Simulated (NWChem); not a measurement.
System: C2H6O2Si; SMILES O1C([SiH3])OC1

The following NWChem deck was run.

```
start job
memory heap 200 mb stack 900 mb global 1100 mb
geometry units angstroms noautosym nocenter noautoz
  Si     0.133395    -1.676301     0.000000
  C     -0.616146     0.093238     0.000000
  O     -0.088543     0.925525    -1.027765
  C      0.435676     1.735640     0.000000
  O     -0.088543     0.925525     1.027765
  H     -0.324369    -2.406117     1.219634
  H      1.619464    -1.554233     0.000000
  H     -0.324369    -2.406117    -1.219634
  H     -1.727603     0.093037     0.000000
  H      0.020741     2.764588     0.000000
  H      1.543594     1.779739     0.000000
end
basis spherical
  * library pcsseg-1
end
dft
  xc pbe0
  iterations 150
end
property
  shielding 9 1 2 3 4 6 7 9 10 11
end
task dft property
```

Excerpt of the output:

```
             Northwest Computational Chemistry Package (NWChem) 7.3.0
             --------------------------------------------------------

                             Geometry "geometry" -> ""
                             -------------------------

 Output coordinates in angstroms (scale by  1.889725989 to convert to a.u.)

  No.       Tag          Charge          X              Y              Z
 ---- ---------------- ---------- -------------- -------------- --------------
    1 Si                  14.0000     0.13339500    -1.67630100     0.00000000
    2 C                    6.0000    -0.61614600     0.09323800     0.00000000
    3 O                    8.0000    -0.08854300     0.92552500    -1.02776500
    4 C                    6.0000     0.43567600     1.73564000     0.00000000
    5 O                    8.0000    -0.08854300     0.92552500     1.02776500
    6 H                    1.0000    -0.32436900    -2.40611700     1.21963400
    7 H                    1.0000     1.61946400    -1.55423300     0.00000000
    8 H                    1.0000    -0.32436900    -2.40611700    -1.21963400
    9 H                    1.0000    -1.72760300     0.09303700     0.00000000
   10 H                    1.0000     0.02074100     2.76458800     0.00000000
   11 H                    1.0000     1.54359400     1.77973900     0.00000000

 Effective nuclear repulsion energy (a.u.)     237.3412888730

                              NWChem Property Module
                              ----------------------

  itol2e modified to match energy
  convergence criterion.

                                 NWChem DFT Module
                                 -----------------

 Summary of "ao basis" -> "ao basis" (spherical)
 ------------------------------------------------------------------------------
       Tag                 Description            Shells   Functions and Types
 ---------------- ------------------------------  ------  ---------------------
 Si                         pcsseg-1                10       24   4s5p1d
 C                          pcsseg-1                 7       17   3s3p1d
 O                          pcsseg-1                 7       17   3s3p1d
 H                          pcsseg-1                 3        5   2s1p

  itol2e modified to match energy
  convergence criterion.

            General Information
            -------------------
          SCF calculation type: DFT
          Wavefunction type:  closed shell.
          No. of atoms     :    11
          No. of electrons :    48
           Alpha electrons :    24
            Beta electrons :    24
          Charge           :     0
          Spin multiplicity:     1
          Use of symmetry is: off; symmetry adaption is: off
          Maximum number of iterations: 150
          AO basis - number of functions:   122
                     number of shells:    56
          Convergence on energy requested:  1.00D-07
          Convergence on density requested:  1.00D-05
          Convergence on gradient requested:  5.00D-04

              XC Information
              --------------
                         PBE0 Method XC Functional
                     Hartree-Fock (Exact) Exchange  0.250
          PerdewBurkeErnzerhof Exchange Functional  0.750
            Perdew 1991 LDA Correlation Functional  1.000 local
           PerdewBurkeErnz. Correlation Functional  1.000 non-local

             Grid Information
             ----------------
          Grid used for XC integration:  fine
          Radial quadrature: Mura-Knowles
          Angular quadrature: Lebedev.
          Tag              B.-S. Rad. Rad. Pts. Rad. Cut. Ang. Pts.
          ---              ---------- --------- --------- ---------
          Si                  1.10      123          12.0       770
          C                   0.70       70          12.0       590
          O                   0.60       70          11.0       590
          H                   0.35       60          13.0       590
          Grid pruning is: on
          Number of quadrature shells:   763
          Spatial weights used:  Erf1

      Superposition of Atomic Density Guess
      -------------------------------------

 Sum of atomic energies:        -516.60491968

      Non-variational initial energy
      ------------------------------

 Total energy =    -519.072357
 1-e energy   =   -1182.414184
 2-e energy   =     426.000538
 HOMO         =      -0.258273
 LUMO         =       0.048914

   convergence    iter        energy       DeltaE   RMS-Dens  Diis-err
 ---------------- ----- ----------------- --------- --------- ---------
 d= 0,ls=0.0,diis     1   -519.1622441311 -7.57D+02  8.28D-03  1.14D+00
 d= 0,ls=0.0,diis     2   -519.1224542387  3.98D-02  4.63D-03  1.70D+00
 d= 0,ls=0.0,diis     3   -519.2766677614 -1.54D-01  8.61D-04  3.78D-02
 d= 0,ls=0.0,diis     4   -519.2792188070 -2.55D-03  4.11D-04  5.14D-03
 d= 0,ls=0.0,diis     5   -519.2797230779 -5.04D-04  8.95D-05  1.46D-04
  Resetting Diis
 d= 0,ls=0.0,diis     6   -519.2797415920 -1.85D-05  1.57D-05  4.47D-06
 d= 0,ls=0.0,diis     7   -519.2797420763 -4.84D-07  4.74D-06  2.98D-07
 d= 0,ls=0.0,diis     8   -519.2797420683  8.01D-09  2.56D-06  3.57D-07

         Total DFT energy =     -519.279742068272
      One electron energy =    -1186.038155458206
           Coulomb energy =      480.229466667606
    Exchange-Corr. energy =      -50.812342150623
 Nuclear repulsion energy =      237.341288872952

 Numeric. integr. density =       48.000000061682

                       DFT Final Molecular Orbital Analysis
                       ------------------------------------

 Vector   22  Occ=2.000000D+00  E=-3.538845D-01
              MO Center= -8.4D-02,  8.9D-01,  1.3D-08, r^2= 2.0D+00
   Bfn.  Coefficient  Atom+Function         Bfn.  Coefficient  Atom+Function
  ----- ------------  ---------------      ----- ------------  ---------------
    50      0.334430   3 O  pz               84      0.334430   5 O  pz
    53      0.312458   3 O  pz               87      0.312458   5 O  pz
    47      0.173061   3 O  pz               81      0.173061   5 O  pz
    33     -0.162170   2 C  pz               67     -0.155818   4 C  pz
    44     -0.110070   3 O  s                78      0.110070   5 O  s

 Vector   23  Occ=2.000000D+00  E=-3.374356D-01
              MO Center= -1.0D-01,  7.0D-01, -4.6D-09, r^2= 2.4D+00
   Bfn.  Coefficient  Atom+Function         Bfn.  Coefficient  Atom+Function
  ----- ------------  ---------------      ----- ------------  ---------------
    48      0.282344   3 O  px               51      0.282056   3 O  px
    82     -0.282344   5 O  px               85     -0.282056   5 O  px
    52     -0.196639   3 O  py               86      0.196639   5 O  py
    49     -0.185696   3 O  py               83      0.185696   5 O  py
    45      0.147162   3 O  px               79     -0.147162   5 O  px

 Vector   24  Occ=2.000000D+00  E=-2.514465D-01
              MO Center= -1.3D-01,  6.2D-01,  1.4D-08, r^2= 3.1D+00
   Bfn.  Coefficient  Atom+Function         Bfn.  Coefficient  Atom+Function
  ----- ------------  ---------------      ----- ------------  ---------------
    51     -0.231891   3 O  px               85     -0.231891   5 O  px
   108     -0.225835   9 H  s                48     -0.218503   3 O  px
    82     -0.218503   5 O  px               15      0.213000   1 Si py
   113     -0.209716  10 H  s               118      0.194266  11 H  s
    52      0.168221   3 O  py               86      0.168221   5 O  py

[...]

          -----------------------------------------
          Chemical Shielding Tensors (GIAO, in ppm)
          -----------------------------------------

                                NWChem CPHF Module
                                ------------------

  scftype          =     RHF
  nclosed          =       24
  nopen            =        0
  variables        =     2352
  # of vectors     =        3
  tolerance        = 0.10D-03
  level shift      = 0.00D+00
  max iterations   =       50
  max subspace     =       30

 SCF residual:    7.4178757972739255E-005

Iterative solution of linear equations
  No. of variables     2352
  No. of equations        3
  Maximum subspace       30
        Iterations       50
       Convergence  1.0D-04

   iter   nsub   residual    time
   ----  ------  --------  ---------
     1      3    4.62D-01      99.8
     2      6    3.18D-02     110.3
     3      9    2.08D-03     120.8
     4     12    1.56D-04     130.8
     5     15    6.17D-06     140.3

      Atom:    1  Si
        Diamagnetic
    877.5629     -1.8656     -0.0000
     -1.8656    884.8865     -0.0000
     -0.0000     -0.0000    877.5367

        Paramagnetic
   -450.9592    -10.3840      0.0000
    -10.3840   -434.1277      0.0000
      0.0000      0.0000   -479.3237

        Total Shielding Tensor
    426.6038    -12.2496      0.0000
    -12.2496    450.7588      0.0000
      0.0000      0.0000    398.2130

           isotropic =     425.1918
          anisotropy =      46.0376

          Principal Components and Axis System
                 1           2           3
              455.8836    421.4789    398.2130

      1        -0.3859      0.9225     -0.0000
      2         0.9225      0.3859     -0.0000
      3         0.0000      0.0000      1.0000

      Atom:    2  C
        Diamagnetic
    239.9644      3.8611     -0.0000
      3.8611    251.0616     -0.0000
     -0.0000     -0.0000    252.1138

        Paramagnetic
   -211.7692    -18.8931     -0.0000
    -18.8931   -198.9166      0.0000
     -0.0000      0.0000   -140.9461

        Total Shielding Tensor
     28.1952    -15.0320     -0.0000
    -15.0320     52.1450     -0.0000
     -0.0000     -0.0000    111.1677

           isotropic =      63.8360
          anisotropy =      70.9976

          Principal Components and Axis System
                 1           2           3
              111.1677     59.3889     20.9514

      1        -0.0000     -0.4341      0.9009
      2        -0.0000      0.9009      0.4341
      3         1.0000     -0.0000      0.0000

      Atom:    3  O
        Diamagnetic
    382.1016     17.7163     -0.6956
     17.7163    399.7682     -0.5772
     -0.6956     -0.5772    397.1491

        Paramagnetic
   -160.5074     74.0579      6.3729
     74.0579    -89.4907      2.5052
      6.3729      2.5052    -77.7653

        Total Shielding Tensor
    221.5942     91.7742      5.6773
     91.7742    310.2775      1.9280
      5.6773      1.9280    319.3838

           isotropic =     283.7518
          anisotropy =     126.8275

          Principal Components and Axis System
                 1           2           3
              368.3035    319.0332    163.9188

      1         0.5306     -0.0298      0.8471
      2         0.8423     -0.0932     -0.5309
      3         0.0948      0.9952     -0.0244

      Atom:    4  C
        Diamagnetic
    239.2516      5.7874      0.0000
      5.7874    245.7799      0.0000
      0.0000      0.0000    251.1554

        Paramagnetic
   -188.5945     -7.6240      0.0000
     -7.6240   -192.4846      0.0000
      0.0000      0.0000   -134.3642

        Total Shielding Tensor
     50.6570     -1.8366      0.0000
     -1.8366     53.2953      0.0000
      0.0000      0.0000    116.7911

           isotropic =      73.5812
          anisotropy =      64.8150

          Principal Components and Axis System
                 1           2           3
              116.7911     54.2374     49.7150

      1         0.0000     -0.4564      0.8898
      2         0.0000      0.8898      0.4564
      3         1.0000     -0.0000     -0.0000

      Atom:    5  H
        Diamagnetic
     23.6947      1.6613     -2.8788
      1.6613     29.7086     -6.1714
     -2.8788     -6.1714     31.0905

        Paramagnetic
      1.8654     -0.6061      1.2249
     -0.6061     -1.6878      3.0478
      1.2249      3.0478     -2.3786

        Total Shielding Tensor
     25.5601      1.0552     -1.6539
      1.0552     28.0208     -3.1235
     -1.6539     -3.1235     28.7118

           isotropic =      27.4309
          anisotropy =       6.9807

          Principal Components and Axis System
                 1           2           3
               32.0847     25.4304     24.7776

      1        -0.2850     -0.5378      0.7934
      2        -0.6296      0.7292      0.2681
      3         0.7228      0.4231      0.5464

      Atom:    6  H
        Diamagnetic
     35.9301     -1.8234     -0.0000
     -1.8234     25.8449     -0.0000
     -0.0000     -0.0000     22.5612

        Paramagnetic
     -4.6423      1.5144      0.0000
      1.5144      0.2516      0.0000
      0.0000      0.0000      1.6940

        Total Shielding Tensor
     31.2877     -0.3090      0.0000
     -0.3090     26.0965      0.0000
      0.0000      0.0000     24.2552

           isotropic =      27.2132
          anisotropy =       6.1394

          Principal Components and Axis System
                 1           2           3
               31.3061     26.0782     24.2552

      1         0.9982      0.0592     -0.0000
      2        -0.0592      0.9982     -0.0000
      3         0.0000      0.0000      1.0000

      Atom:    7  H
        Diamagnetic
     40.3100      1.4312      0.0000
      1.4312     23.8308     -0.0000
      0.0000     -0.0000     22.4150

        Paramagnetic
    -15.7051     -1.6958      0.0000
     -1.6958      0.7355      0.0000
      0.0000      0.0000      0.8206

        Total Shielding Tensor
     24.6049     -0.2646      0.0000
     -0.2646     24.5663      0.0000
      0.0000      0.0000     23.2356

           isotropic =      24.1356
          anisotropy =       1.0730

          Principal Components and Axis System
                 1           2           3
               24.8509     24.3203     23.2356

      1         0.7324      0.6809     -0.0000
      2        -0.6809      0.7324     -0.0000
      3        -0.0000      0.0000      1.0000

      Atom:    8  H
        Diamagnetic
     22.6697     -3.5890      0.0000
     -3.5890     39.5964      0.0000
      0.0000      0.0000     23.0330

        Paramagnetic
     -0.1423      4.3167     -0.0000
      4.3167    -11.4157     -0.0000
     -0.0000     -0.0000      0.7694

        Total Shielding Tensor
     22.5274      0.7277     -0.0000
      0.7277     28.1806     -0.0000
     -0.0000     -0.0000     23.8024

           isotropic =      24.8368
          anisotropy =       5.1540

          Principal Components and Axis System
                 1           2           3
               28.2728     23.8024     22.4352

      1         0.1257     -0.0000      0.9921
      2         0.9921      0.0000     -0.1257
      3        -0.0000      1.0000      0.0000

      Atom:    9  H
        Diamagnetic
     38.8012      4.2030      0.0000
      4.2030     24.0155      0.0000
      0.0000      0.0000     22.6912

        Paramagnetic
    -13.2490     -1.8607     -0.0000
     -1.8607      1.5296     -0.0000
     -0.0000     -0.0000      0.8763

        Total Shielding Tensor
     25.5521      2.3423     -0.0000
      2.3423     25.5451     -0.0000
     -0.0000     -0.0000     23.5674

           isotropic =      24.8882
          anisotropy =       4.5040

          Principal Components and Axis System
                 1           2           3
               27.8909     23.5674     23.2064

      1         0.7076     -0.0000     -0.7066
      2         0.7066      0.0000      0.7076
      3        -0.0000      1.0000     -0.0000
```

Level: PBE0/pcSseg-1, GIAO. All runs use the structure optimised with PBE0/def2-SVP. The output numbers the shielded atoms by their place in the input's list. The printed shielding anisotropy is the first printed principal value minus the mean of the other two.
